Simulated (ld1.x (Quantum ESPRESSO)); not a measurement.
## Hf: PAW pseudisation with PBE, scalar-relativistic reference atom.

The input file (ld1.x (Quantum ESPRESSO) 7.5):

```
&input
   title='Hf', zed=72., rel=1, dft='PBE', iswitch=3,
   config='[Xe] 4f14 5d2 6s2 6p0',
   nld=4, rlderiv=5.20, eminld=-3.0, emaxld=5.0, deld=0.02
 /
 &inputp
   pseudotype=3, lpaw=.true., tm=.true., lloc=-1, rcloc=1.20,
   nlcc=.true., new_core_ps=.true., rcore=0.70,
   which_augfun='BESSEL', rmatch_augfun=0.50,
   file_pseudopw='Hf.UPF', file_wfcaegen='ae.wfc', file_wfcncgen='nc.wfc', file_beta='beta', file_chi='chi', file_wfcusgen='us.wfc'
 /
8
6S  1  0   2.00   0.00  2.45  3.05  0.0
6S  1  0   0.00   2.85  2.45  3.05  0.0
6P  2  1   0.00   0.00  3.75  4.80  0.0
6P  2  1   0.00   0.70  3.75  4.80  0.0
5D  3  2   2.00   0.00  2.00  2.50  0.0
5D  3  2   0.00   4.65  2.00  2.50  0.0
4F  4  3  14.00   0.00  0.60  0.80  0.0
4F  4  3   0.00  -0.85  0.60  0.80  0.0
 &test
   configts(1)='4f14 5d2 6s2 6p0'
 /
```

Command:

```bash
ld1.x < Hf.in > Hf.out
```

Resulting log (shortened: banner, matrices, multipoles, cross overlaps and the repeated all-electron block are left out):

```
Program LD1 v.7.5
     --------------------------- All-electron run ----------------------------

     Hf
     scalar relativistic calculation

     atomic number is 72.00
     dft =PBE   lsd =0 sic =0 latt =0  beta=0.20 tr2=1.0E-14
     Exchange-correlation= PBE
                           (   1   4   3   4   0   0   0)
     mesh =1271 r(mesh) =  99.31870 a.u. xmin = -7.00 dx = 0.01250
     1 Ry =  13.60569312 eV, c = 137.03599908

     n l     nl                  e(Ry)          e(Ha)          e(eV)
     1 0     1S 1( 2.00)     -4798.6110     -2399.3055    -65288.4286
     2 0     2S 1( 2.00)      -820.6457      -410.3228    -11165.4529
     2 1     2P 1( 6.00)      -720.5158      -360.2579     -9803.1172
     3 0     3S 1( 2.00)      -186.9869       -93.4935     -2544.0869
     3 1     3P 1( 6.00)      -157.0786       -78.5393     -2137.1631
     4 0     4S 1( 2.00)       -37.6716       -18.8358      -512.5485
     4 1     4P 1( 6.00)       -27.8617       -13.9309      -379.0778
     3 2     3D 1(10.00)      -121.7032       -60.8516     -1655.8558
     5 0     5S 1( 2.00)        -4.9256        -2.4628       -67.0155
     5 1     5P 1( 6.00)        -2.6146        -1.3073       -35.5735
     4 2     4D 1(10.00)       -15.1900        -7.5950      -206.6705
     4 3     4F 1(14.00)        -1.2373        -0.6187       -16.8347
     5 2     5D 1( 2.00)        -0.1976        -0.0988        -2.6887
     6 0     6S 1( 2.00)        -0.3754        -0.1877        -5.1082
     6 1     6P 1( 0.00)        -0.1026        -0.0513        -1.3962

     final scf error:  9.5E-15 reached in  28 iterations

     Etot =  -30156.442974 Ry,  -15078.221487 Ha, -410299.308785 eV

     Ekin =   33046.727666 Ry,   16523.363833 Ha,  449623.635342 eV
     Encl =  -74400.522534 Ry,  -37200.261267 Ha,-1012270.677782 eV
     Eh   =   11812.508265 Ry,    5906.254132 Ha,  160717.362466 eV
     Exc  =    -615.156371 Ry,    -307.578186 Ha,   -8369.628810 eV

     normalization and overlap integrals

     s(1S/1S) =  1.000000  <r> =   0.0190  <r2> =    0.0005  r(max) =   0.0120
     s(2S/2S) =  1.000000  <r> =   0.0804  <r2> =    0.0076  r(max) =   0.0679
     s(2P/2P) =  1.000000  <r> =   0.0717  <r2> =    0.0063  r(max) =   0.0556
     s(3S/3S) =  1.000000  <r> =   0.2086  <r2> =    0.0498  r(max) =   0.1917
     s(3P/3P) =  1.000000  <r> =   0.2085  <r2> =    0.0504  r(max) =   0.1893
     s(4S/4S) =  1.000000  <r> =   0.4682  <r2> =    0.2475  r(max) =   0.4375
     s(4P/4P) =  1.000000  <r> =   0.4976  <r2> =    0.2818  r(max) =   0.4599
     s(3D/3D) =  1.000000  <r> =   0.1890  <r2> =    0.0419  r(max) =   0.1550
     s(5S/5S) =  1.000000  <r> =   1.1348  <r2> =    1.4495  r(max) =   1.0109
     s(5P/5P) =  1.000000  <r> =   1.3423  <r2> =    2.0507  r(max) =   1.1599
     s(4D/4D) =  1.000000  <r> =   0.5352  <r2> =    0.3323  r(max) =   0.4716
     s(4F/4F) =  1.000000  <r> =   0.6773  <r2> =    0.5953  r(max) =   0.4542
     s(5D/5D) =  1.000000  <r> =   2.5139  <r2> =    7.9530  r(max) =   1.6876
     s(6S/6S) =  1.000000  <r> =   3.4500  <r2> =   13.5887  r(max) =   2.8888
     s(6P/6P) =  1.000000  <r> =   5.1293  <r2> =   30.7367  r(max) =   4.0484

     ------------------------ End of All-electron run ------------------------

     --------------------- Generating PAW atomic setup --------------------

      Generating local potential from pseudized AE potential:
      Matching radius rcloc =   1.2000

      Local pseudo, rcloc= 1.189 Estimated cut-off energy=    17.59 Ry

      Computing core charge for nlcc:

       r > 0.70 : true rho core
      Core charge pseudized with two Bessel functions
      Integrated core pseudo-charge :  32.99
      Wfc-us  6S rcutus= 3.075  Estimated cut-off energy=     4.80 Ry
      Wfc-us  6S rcutus= 3.075  Estimated cut-off energy=    11.34 Ry
      Wfc-us  6P rcutus= 4.823  Estimated cut-off energy=     3.32 Ry
      Wfc-us  6P rcutus= 4.823  Estimated cut-off energy=     6.44 Ry
      Wfc-us  5D rcutus= 2.518  Estimated cut-off energy=    18.02 Ry
      Wfc-us  5D rcutus= 2.518  Estimated cut-off energy=    18.73 Ry
      Wfc-us  4F rcutus= 0.797  Estimated cut-off energy=   247.28 Ry
      Wfc-us  4F rcutus= 0.797  Estimated cut-off energy=   249.32 Ry

     Required augmentation: BESSEL   radius:    0.500000
     Suggested rho cutoff for augmentation: 613.49 Ry

     Estimated PAW energy = -884.814200 Ryd

     ------------------- End of pseudopotential generation -------------------

     Computing logarithmic derivative in   5.23100
     Computing logarithmic derivative in   5.23100
     Computing the partial wave expansion
     R is outside the sphere for l=    0 j= 0.00
     R is outside the sphere for l=    0 j= 0.00
     R is outside the sphere for l=    1 j= 0.00
     R is outside the sphere for l=    1 j= 0.00
     R is outside the sphere for l=    2 j= 0.00
     R is outside the sphere for l=    2 j= 0.00
     R is outside the sphere for l=    3 j= 0.00
     R is outside the sphere for l=    3 j= 0.00

     ---------------------- Testing the pseudopotential ----------------------

     Hf
     scalar relativistic calculation

     atomic number is 72.00   valence charge is 18.00
     dft = SLA  PW   PBX  PBC   lsd =0 sic =0 latt =0  beta=0.20 tr2=1.0E-14
     mesh =1271 r(mesh) =  99.31870 xmin = -7.00 dx = 0.01250

     n l     nl             e AE (Ry)        e PS (Ry)    De AE-PS (Ry)
     4 3     4F   1(14.00)       -1.23733       -1.23709       -0.00024
     3 2     5D   1( 2.00)       -0.19761       -0.19764        0.00003
     1 0     6S   1( 2.00)       -0.37544       -0.37552        0.00008
     2 1     6P   1( 0.00)       -0.10262       -0.10274        0.00012

     eps = 4.9E-15  iter = 10

     Etot =  -30156.442974 Ry,  -15078.221487 Ha, -410299.308785 eV
     Etotps =  -884.818200 Ry,    -442.409100 Ha,  -12038.564895 eV

     Ekin =     898.330007 Ry,     449.165004 Ha,   12222.402401 eV
     Encl =   -1490.068085 Ry,    -745.034043 Ha,  -20273.409100 eV
     Ehrt =     322.077183 Ry,     161.038591 Ha,    4382.083309 eV
     Ecxc =    -615.157304 Ry,    -307.578652 Ha,   -8369.641505 eV
     (Ecc =    -118.364047 Ry,     -59.182023 Ha,   -1610.424899 eV)

     ---------------------- End of pseudopotential test ----------------------
```

The ghost test of this file was not conclusive. Its overlap operator is not positive definite in a basis up to 400 Ry (lowest eigenvalue s -0.12, p -0.38), so the file is unfit for use: the generalised eigenproblem breaks down once the basis is large enough, and its test numbers describe a broken file.

Generation and configuration tests took about 5 s on one core of a shared server CPU.

Transferability test of the new file with ld1.x, input:

```
&input
   title='Hf', zed=72., rel=1, dft='PBE', iswitch=2,
   config='[Xe] 4f14 5d2 6s2 6p0'
 /
 &test
   file_pseudo='Hf.UPF', nconf=8,
   configts(1)='4f14 5d2 6s2 6p0',
   configts(2)='4f14 5d2 6s1 6p0',
   configts(3)='4f14 5d2 6s0 6p0',
   configts(4)='4f14 5d1 6s0 6p0',
   configts(5)='4f14 5d2.5 6s1.5 6p0',
   configts(6)='4f13 5d3 6s2 6p0',
   configts(7)='4f13 5d2 6s2 6p0',
   configts(8)='4f14 5d2 6s0 6p2'
 /
```

```bash
ld1.x < Hf.test.in > Hf.test.out
```

Pseudopotential blocks of its output, shortened (energy terms left out; the distinct warnings before each block abridged to one line each):

```
     ---------------------- Testing the pseudopotential ----------------------

     n l     nl             e AE (Ry)        e PS (Ry)    De AE-PS (Ry)
     4 3     4F   1(14.00)       -1.23733       -1.23709       -0.00024
     3 2     5D   1( 2.00)       -0.19761       -0.19764        0.00003
     1 0     6S   1( 2.00)       -0.37544       -0.37552        0.00008
     2 1     6P   1( 0.00)       -0.10262       -0.10274        0.00012

     eps = 4.5E-15  iter = 10

     Etot =  -30156.442974 Ry,  -15078.221487 Ha, -410299.308785 eV
     Etotps =  -884.818200 Ry,    -442.409100 Ha,  -12038.564896 eV

     ---------------------- End of pseudopotential test ----------------------

          ---------------------- Testing the pseudopotential ----------------------

     n l     nl             e AE (Ry)        e PS (Ry)    De AE-PS (Ry)
     4 3     4F   1(14.00)       -1.74661       -1.72258       -0.02403  !
     3 2     5D   1( 2.00)       -0.67663       -0.67753        0.00090
     1 0     6S   1( 1.00)       -0.80664       -0.80527       -0.00137
     2 1     6P   1( 0.00)       -0.46737       -0.46406       -0.00331

     eps = 6.3E-15  iter = 14

     Etot =  -30155.856735 Ry,  -15077.928367 Ha, -410291.332597 eV
     Etotps =  -884.232394 Ry,    -442.116197 Ha,  -12030.594608 eV
     dEtot_ae =       0.586239 Ry
     dEtot_ps =       0.585805 Ry,   Delta E=       0.000434 Ry

     ---------------------- End of pseudopotential test ----------------------

          ---------------------- Testing the pseudopotential ----------------------

     n l     nl             e AE (Ry)        e PS (Ry)    De AE-PS (Ry)
     4 3     4F   1(14.00)       -2.34532       -2.29106       -0.05426  !
     3 2     5D   1( 2.00)       -1.22774       -1.23110        0.00336
     1 0     6S   1( 0.00)       -1.28626       -1.27916       -0.00711  !
     2 1     6P   1( 0.00)       -0.88327       -0.87046       -0.01281  !

     eps = 6.7E-15  iter = 25

     Etot =  -30154.814546 Ry,  -15077.407273 Ha, -410277.152887 eV
     Etotps =  -883.193876 Ry,    -441.596938 Ha,  -12016.464839 eV
     dEtot_ae =       1.628428 Ry
     dEtot_ps =       1.624324 Ry,   Delta E=       0.004104 Ry

     ---------------------- End of pseudopotential test ----------------------

          ---------------------- Testing the pseudopotential ----------------------

     n l     nl             e AE (Ry)        e PS (Ry)    De AE-PS (Ry)
     4 3     4F   1(14.00)       -3.24495       -3.25283        0.00788  !
     3 2     5D   1( 1.00)       -1.99375       -2.01940        0.02565  !
     1 0     6S   1( 0.00)       -1.90796       -1.90932        0.00136
     2 1     6P   1( 0.00)       -1.41859       -1.40600       -0.01258  !

     eps = 4.8E-16  iter = 11

     Etot =  -30153.212710 Ry,  -15076.606355 Ha, -410255.358809 eV
     Etotps =  -881.578750 Ry,    -440.789375 Ha,  -11994.489943 eV
     dEtot_ae =       3.230264 Ry
     dEtot_ps =       3.239449 Ry,   Delta E=      -0.009186 Ry

     ---------------------- End of pseudopotential test ----------------------

          ---------------------- Testing the pseudopotential ----------------------

     n l     nl             e AE (Ry)        e PS (Ry)    De AE-PS (Ry)
     4 3     4F   1(14.00)       -1.18260       -1.15970       -0.02290  !
     3 2     5D   1( 2.50)       -0.16888       -0.16872       -0.00015
     1 0     6S   1( 1.50)       -0.36016       -0.35980       -0.00036
     2 1     6P   1( 0.00)       -0.09728       -0.09726       -0.00002

     eps = 4.4E-15  iter = 15

     Etot =  -30156.350724 Ry,  -15078.175362 Ha, -410298.053655 eV
     Etotps =  -884.725979 Ry,    -442.362990 Ha,  -12037.310173 eV
     dEtot_ae =       0.092250 Ry
     dEtot_ps =       0.092220 Ry,   Delta E=       0.000030 Ry

     ---------------------- End of pseudopotential test ----------------------

          Warning: n=4, l=3 expected 0 nodes, found 1
     ---------------------- Testing the pseudopotential ----------------------

     n l     nl             e AE (Ry)        e PS (Ry)    De AE-PS (Ry)
     4 3     4F   1(13.00)       -1.80965       -2.00708        0.19743  !
     3 2     5D   1( 3.00)       -0.27254       -0.30280        0.03027  !
     1 0     6S   1( 2.00)       -0.39203       -0.37086       -0.02117  !
     2 1     6P   1( 0.00)       -0.10194       -0.07346       -0.02847  !

     eps = 8.8E-16  iter = 24

     Etot =  -30155.154108 Ry,  -15077.577054 Ha, -410281.772868 eV
     Etotps =  -883.452362 Ry,    -441.726181 Ha,  -12019.981720 eV
     dEtot_ae =       1.288866 Ry
     dEtot_ps =       1.365838 Ry,   Delta E=      -0.076972 Ry

     ---------------------- End of pseudopotential test ----------------------

          BEWARE! Errors in PS-KS equations
     Warning: n=1, l=0 expected 0 nodes, found 1
     Warning: n=2, l=1 expected 0 nodes, found 7
     Warning: n=3, l=2 expected 0 nodes, found 1
     ---------------------- Testing the pseudopotential ----------------------

     n l     nl             e AE (Ry)        e PS (Ry)    De AE-PS (Ry)
     4 3     4F   1(13.00)       -2.52773       -3.06618        0.53845  !
     3 2     5D   1( 2.00)       -0.89707       -1.15458        0.25751  !
     1 0     6S   1( 2.00)       -0.90948       -0.90948        0.00000
     2 1     6P   1( 0.00)       -0.52511       -0.52511        0.00000

     eps = 6.2E-17  iter = 17

     Etot =  -30154.581282 Ry,  -15077.290641 Ha, -410273.979176 eV
     Etotps =  -592.346463 Ry,    -296.173231 Ha,   -8059.284195 eV
     dEtot_ae =       1.861692 Ry
     dEtot_ps =     292.471737 Ry,   Delta E=    -290.610045 Ry

     ---------------------- End of pseudopotential test ----------------------

          ---------------------- Testing the pseudopotential ----------------------

     n l     nl             e AE (Ry)        e PS (Ry)    De AE-PS (Ry)
     4 3     4F   1(14.00)       -1.44554       -1.49702        0.05148  !
     3 2     5D   1( 2.00)       -0.36405       -0.37288        0.00883  !
     1 0     6S   1( 0.00)       -0.49686       -0.49953        0.00267
     2 1     6P   1( 2.00)       -0.19323       -0.19141       -0.00182

     eps = 5.6E-15  iter = 24

     Etot =  -30155.865133 Ry,  -15077.932567 Ha, -410291.446864 eV
     Etotps =  -884.235960 Ry,    -442.117980 Ha,  -12030.643123 eV
     dEtot_ae =       0.577841 Ry
     dEtot_ps =       0.582240 Ry,   Delta E=      -0.004399 Ry

     ---------------------- End of pseudopotential test ----------------------
```
